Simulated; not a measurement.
A search over several starts for the lowest SCF solution of V(NH2)2(NMe2)2 (C₄H₁₆N₄V) at the given spin, in a small basis.

```yaml
crystal:
  periodic: [false, false, false]
  atoms:
    - {symbol: V, position_ang: [0.567609, 0.001512, 0.518241]}
    - {symbol: N, position_ang: [0.379593, -0.017677, 2.369745]}
    - {symbol: H, position_ang: [-0.510563, 0.175658, 2.847039]}
    - {symbol: H, position_ang: [0.963592, -0.600834, 2.982964]}
    - {symbol: N, position_ang: [2.397142, 0.015540, 0.174979]}
    - {symbol: H, position_ang: [2.793031, -0.197556, -0.749932]}
    - {symbol: H, position_ang: [3.061493, 0.605856, 0.691935]}
    - {symbol: N, position_ang: [-0.342059, 1.499141, -0.116085]}
    - {symbol: C, position_ang: [-0.420058, 2.729030, 0.645445]}
    - {symbol: C, position_ang: [-0.678434, 1.664038, -1.514762]}
    - {symbol: H, position_ang: [0.248821, 3.527954, 0.236493]}
    - {symbol: H, position_ang: [-0.127236, 2.544827, 1.698220]}
    - {symbol: H, position_ang: [-1.457072, 3.147872, 0.639258]}
    - {symbol: H, position_ang: [-0.570525, 0.701736, -2.054616]}
    - {symbol: H, position_ang: [-1.732042, 2.015457, -1.647516]}
    - {symbol: H, position_ang: [-0.023600, 2.416163, -2.022299]}
    - {symbol: N, position_ang: [-0.142515, -1.495932, -0.334195]}
    - {symbol: C, position_ang: [-1.559885, -1.653480, -0.583649]}
    - {symbol: C, position_ang: [0.601308, -2.735289, -0.430496]}
    - {symbol: H, position_ang: [-1.756810, -2.029952, -1.618214]}
    - {symbol: H, position_ang: [-2.083102, -0.683261, -0.468541]}
    - {symbol: H, position_ang: [-2.035707, -2.383636, 0.118245]}
    - {symbol: H, position_ang: [1.671838, -2.555567, -0.207030]}
    - {symbol: H, position_ang: [0.226730, -3.514721, 0.280109]}
    - {symbol: H, position_ang: [0.528461, -3.176879, -1.455336]}
basis:
  gaussian: {orbitals: def2-SVP, initial_orbitals: start.molden}
magnetization: {spin_polarized: true, initial_magnetization: 1}
hamiltonian: {xc: pbe0, dispersion: d4}
output: {orbitals: {seedname: orbitals}}
```

The file start.molden holds the orbitals of an earlier run on this structure, at another level or in another basis.

```sh
$ dft run in.yaml --threads 6 --pin off --events-out ev --progress --plain --max-ram 7833MiB
```

It prints (some lines left out):

```
Functional definition: PBE0
2346 factors; integrals over basis functions are off by at most 1.4e-3 eV
mean field evaluation 1: about -36029.0060 eV, gradient 7.0e0 eV
mean field evaluation 2: about -36029.2599 eV, gradient 3.0e-1 eV
mean field evaluation 4: about -36029.8010 eV, gradient 8.3e-3 eV
mean field evaluation 8: about -36029.8010 eV, gradient 1.8e-5 eV
mean field evaluation 16: about -36029.2560 eV, gradient 8.8e-1 eV
mean field evaluation 32: about -36029.8010 eV, gradient 3.0e-4 eV
mean field -36029.80103816 eV, -1324.0707662762 hartree, gradient 1.8e-5 eV, S^2 0.773730; 1 other end points of the search recorded, 0 dependent functions left out
reference -36029.80108401 eV, -1324.0707679611 hartree; 46, 45 occupied and 177, 178 virtual orbitals, 2346 factors
Total energy: -36030.35789781 eV, -1324.0912304909 hartree
```

Hardware: 6 threads of Intel Xeon on a shared host. Wall time 16 s, peak host memory 1.1 GiB.
